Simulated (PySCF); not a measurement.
Li$_{2}$ (SMILES [Li][Li]), singlet, at a GFN2-xTB geometry (such geometries of metal compounds can be far from the true shape).

Input for PySCF:
```python
from pyscf import gto, scf, dft

mol = gto.M(
    atom='''
Li   -0.000000   -0.000000   -1.149557
Li    0.000000    0.000000    1.149557
''',
    basis='cc-pvdz',
    charge=0,
    spin=0,
    verbose=4,
)

mf = dft.RKS(mol)
mf.xc = 'pbe'
mf.kernel()
```

Task: What does this run give for the Mulliken (on the basis functions themselves) charges in atom order, total energy, HOMO-LUMO gap, dipole moment?

Result: 
```
Property                                                                         Value
------------------------------------------------------------------  ------------------
Mulliken (on the basis functions themselves) charges in atom order  Li1 0.00, Li2 0.00
total energy                                                               -14.9456 Eh
HOMO-LUMO gap                                                                  1.66 eV
dipole moment                                                                   0.00 D
```
